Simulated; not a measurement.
A geometry optimisation was started from the structure below. Au2H2, start arrangement: two intended bridges, folded.

```xyz
4

Au    -0.2192    -0.2873    -1.3600
Au    -0.2192    -0.2873     1.3600
H      0.9655    -0.2873     0.0000
H     -0.5272     0.8618     0.0000
```
Charge 0, spin multiplicity 1.

Calculation: PBE/def2-TZVP with def2 ECPs, restricted.

After 5 energy evaluations the energy has fallen by 18.8 kcal/mol and the network of the start is kept, and the end is planar, 5 bonds (2 Au with 3 neighbours, 2 H with 2 neighbours). The end point (D2h): first-order saddle, 499i cm⁻¹. The lowest imaginary mode moves mainly H4, H3.
Displaced along the imaginary mode, the structure relaxes by a further 6.61 kcal/mol and now it ends as a complex of AuH + AuH (closest contact H3···H4 1.3 Å). No longer counted as bonds: Au1–Au2 (3.07 → 4.47 Å), Au1–H4 (1.73 → 2.89 Å), Au2–H3 (1.73 → 2.89 Å). The end point (D∞h): minimum of the loosely bound pieces.

Final geometry:
```xyz
4

Au     0.3627    -0.2789    -2.1872
Au    -0.3627     0.2788     2.1872
H      0.1077    -0.0828    -0.6448
H     -0.1077     0.0828     0.6448
```

Another start of this set ends 23.3 kcal/mol lower at this level (planar, 4 bonds (1 Au with 1 neighbour, 1 Au with 3 neighbours, 2 H with 2 neighbours); C2v). Spin–orbit coupling is left out, which matters for heavy atoms. At the end point: Distances between the pieces and their soft modes are only loosely converged. Bonds are judged by distance (1.2 times the sum of covalent radii, 1.32 for bridging hydrogen, 1.5 where pieces are held stiffly; atoms across a flat four-ring of two O, N, S or halogen bridges, and doubly bridged s-block atoms, are not joined).
